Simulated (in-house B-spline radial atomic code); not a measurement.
Orbital energies and mean radii along the 11-electron series, configuration [Ne] 3s1. The effective charge is n√(-2ε), a non-relativistic measure. Computed with a radial B-spline atomic code at the basis-set limit: non-relativistic Hartree-Fock, average of the configuration, point nuclei.

For ions that NIST doesn't list, the configuration is carried over from the isoelectronic series.

This level leaves out relativity, spin-orbit splitting included, which matters for heavy ions.

```tsv
ion	Z	energy of 2p (Eh)	mean radius of 2p (bohr)	energy of 1s (Eh)	mean radius of 1s (bohr)	energy of 3s (Eh)	mean radius of 3s (bohr)	energy of 2s (Eh)	mean radius of 2s (bohr)	effective charge of 2p
Bh96+	107	-1251.89	0.048724	-5461.45	0.014107	-546.2	0.13351	-1273.17	0.057875	100.08
Hs97+	108	-1277.04	0.048254	-5566.42	0.013976	-557.28	0.13221	-1298.53	0.057322	101.08
Mt98+	109	?	?	?	?	?	?	?	?	?
Ds99+	110	?	?	?	?	?	?	?	?	?
Rg100+	111	-1354	0.046896	-5887.34	0.013596	-591.18	0.12843	-1376.11	0.055725	104.08
Cn101+	112	-1380.15	0.04646	-5996.32	0.013474	-602.71	0.12722	-1402.48	0.055212	105.08
Fl103+	114	-1433.21	0.045612	-6217.27	0.013236	-626.09	0.12486	-1455.95	0.054214	107.08
Mc104+	115	-1460.11	0.0452	-6329.24	0.01312	-637.95	0.12372	-1483.06	0.053729	108.08
Lv105+	116	-1487.27	0.044795	-6442.22	0.013006	-649.91	0.1226	-1510.42	0.053252	109.08
Ts106+	117	?	?	?	?	?	?	?	?	?
Og107+	118	-1542.32	0.044006	-6671.17	0.012785	-674.18	0.12041	-1565.89	0.052323	111.08
```

Fill in the row of Mt98+.

energy of 2p (Eh): -1302.44; mean radius of 2p (bohr): 0.047793; energy of 1s (Eh): -5672.39; mean radius of 1s (bohr): 0.013847; energy of 3s (Eh): -568.47; mean radius of 3s (bohr): 0.13092; energy of 2s (Eh): -1324.14; mean radius of 2s (bohr): 0.05678; effective charge of 2p: 102.08.

Fill in the row of Ds99+.

energy of 2p (Eh): -1328.1; mean radius of 2p (bohr): 0.04734; energy of 1s (Eh): -5779.37; mean radius of 1s (bohr): 0.01372; energy of 3s (Eh): -579.77; mean radius of 3s (bohr): 0.12966; energy of 2s (Eh): -1350; mean radius of 2s (bohr): 0.056247; effective charge of 2p: 103.08.

Fill in the row of Ts106+.

energy of 2p (Eh): -1514.67; mean radius of 2p (bohr): 0.044397; energy of 1s (Eh): -6556.19; mean radius of 1s (bohr): 0.012895; energy of 3s (Eh): -661.99; mean radius of 3s (bohr): 0.12149; energy of 2s (Eh): -1538.03; mean radius of 2s (bohr): 0.052783; effective charge of 2p: 110.08.

How does the screening of 2p change?

Z less the effective charge goes from 6.92 at Z = 107 to 6.92 at Z = 118.

Run times: 11 timed runs behind this needed 0.02 to 0.04 s of wall time each (median 0.04 s), on one thread (processor not recorded).
